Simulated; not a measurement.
Strength of the Au–H bond: AuH → Au + H

Species: AuH, singlet; Au atom, doublet; H atom, doublet. 

Shapes, held fixed at every level: PBE0-D4/def2-TZVP. Programs: an electronic-structure code. The zero-point and thermal change to 298 K, harmonic and unscaled (PBE0-D4/def2-TZVP), is -9.7 kJ/mol.

```
                level                    kind  ΔH(298 K) (kJ/mol)  less CCSD(T)/def2-TZVPP core time (sum over the molecules)
     SPW92/def2-TZVPP                     LDA              +355.7                    +62.4                             0.92 s
    PBE-D4/def2-TZVPP                     GGA              +298.8                     +5.5                              1.4 s
  B3LYP-D4/def2-TZVPP           global hybrid              +287.1                     -6.2                              1.5 s
   PBE0-D4/def2-TZVPP           global hybrid              +278.9                    -14.4                              1.9 s
r2SCAN0-D4/def2-TZVPP           global hybrid              +286.9                     -6.4                              1.9 s
   wB97X-V/def2-TZVPP  range-separated hybrid              +277.6                    -15.7                              3.2 s
    B2PLYP/def2-TZVPP           double hybrid              +286.0                     -7.3                                2 s
   CCSD(T)/def2-TZVPP   coupled cluster or CI              +293.3                      0.0                              3.1 s
```

The highest level, CCSD(T)/def2-TZVPP, gives ΔH(298 K) = +293.3 kJ/mol; the levels span +277.6 to +355.7. The column of differences is taken from that level and isn't an error. No measured value is set beside it here. T1 is large for AuH, so single-reference values are less sure there. Open shells run unrestricted unless RO is named. For atoms past krypton def2 sets carry core potentials with scalar relativity. Correlated rows may include outer-core shells of Au, which these sets cover unevenly. Core time is wall time times threads, on shared x86 and Arm servers, and rough.

Time and hardware: 25 timed runs behind this (inputs of 2 to 11 atoms) needed 0.46 s to 7 min of wall time each (median 2.5 s), on 2 to 4 threads of AMD EPYC 7R13 or Intel Xeon Platinum 8488C (where recorded). For example: PBE-D4/def2-TZVPP single point (3 runs), 0.71 to 2.5 s each; r2SCAN0-D4/def2-TZVPP single point (3 runs), 0.96 to 4.9 s each; wB97X-V/def2-TZVPP single point (3 runs), 1.6 to 6.5 s each; CCSD(T)/def2-TZVPP single point (3 runs), 1.6 s to 7 min each. This isn't a like-for-like benchmark. Some hosts were shared, so the times are rough. The program was a development build.
